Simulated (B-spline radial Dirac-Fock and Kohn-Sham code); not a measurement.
How the binding energies of Mt³⁶⁺ add up

System: meitnerium as Mt³⁶⁺ in the configuration [Xe] 4f14 5d5 (predicted ground configuration); nuclear rms radius 6.0196 fm (A = 277).

Method: Dirac-Fock ΔSCF + Breit + QED. Computed with a radial atomic solver. The model has no electron correlation. Energies are counted from the vacuum level.

All terms are in eV, carry their sign (relaxation lowers the binding energy) and add up to the binding energy; ⟨r⟩ is the mean radius of the orbital in the initial state.

```
  subshell  −ε (Koopmans)  relaxation    Breit  self-energy  vacuum polarisation  binding energy  ⟨r⟩ (bohr)
    K (1s)       179977.8     -107.46  -889.19      -714.35               237.26        178504.1       0.010
   L1 (2s)        37242.1      -56.53  -122.90      -133.72                44.53         36973.5       0.042
L2 (2p1/2)        36192.4      -64.18  -204.55       -26.54                 9.99         35907.1       0.033
L3 (2p3/2)        26889.7      -53.16   -91.09       -12.05                -1.19         26732.2       0.046
   M1 (3s)        10849.2      -26.59   -26.77       -31.10                10.74         10775.5       0.112
M2 (3p1/2)        10356.0      -28.71   -44.18        -7.04                 2.70         10278.7       0.104
M3 (3p3/2)         8099.3      -23.15   -18.69        -3.53                -0.38          8053.5       0.126
M4 (3d3/2)         7344.9      -27.32   -18.14         1.59                -0.43          7300.6       0.108
M5 (3d5/2)         6948.0      -25.67   -12.26         0.68                -0.39          6910.4       0.114
   N1 (4s)         3896.4       -8.03    -7.35        -8.90                 3.10          3875.2       0.239
N2 (4p1/2)         3658.8       -8.42   -11.97        -1.87                 0.77          3637.3       0.235
N3 (4p3/2)         3007.7       -6.11    -4.55        -0.92                -0.14          2996.0       0.275
N4 (4d3/2)         2639.4       -6.76    -4.02         0.50                -0.14          2629.0       0.267
N5 (4d5/2)         2529.6       -6.16    -2.46         0.26                -0.13          2521.1       0.277
N6 (4f5/2)         2050.2       -7.43    -1.15         0.52                -0.11          2042.1       0.256
N7 (4f7/2)         2018.3       -7.09    -0.43         0.41                -0.11          2011.1       0.261
   O1 (5s)         1757.2       -1.28    -2.42        -2.85                 1.00          1751.7       0.461
O2 (5p1/2)         1644.2       -1.32    -3.74        -0.57                 0.24          1638.9       0.466
O3 (5p3/2)         1435.7       -0.90    -1.41        -0.28                -0.05          1433.1       0.528
 O4,5 (5d)         1250.7       -0.81    -0.88         0.12                -0.05          1249.1       0.558
```

For the deepest level, K (1s), the Breit terms make up -0.498 % of the binding energy, QED -0.267 % and orbital relaxation -0.060 %.

Spin-orbit splittings: 2p 9174.9 eV, 3p 2225.2 eV, 3d 390.2 eV, 4p 641.3 eV, 4d 107.9 eV, 4f 31.00 eV, 5p 205.8 eV.

Going to the tabulated ground configuration of the next ion removes an electron from O4,5 (5d), computed at 1249.1 eV. NIST lists 1234 ± 5 eV as the ionisation energy of this species (theoretical), -15.10 eV from the computed value. Where a p, d or f shell is open in either ion the computed value averages over both j values and all terms, while the table refers to the lowest levels; that difference holds spin-orbit splitting (largest in heavy or highly charged ions), term energies where several electrons share open shells, and correlation, and it can reach 10 % or more.
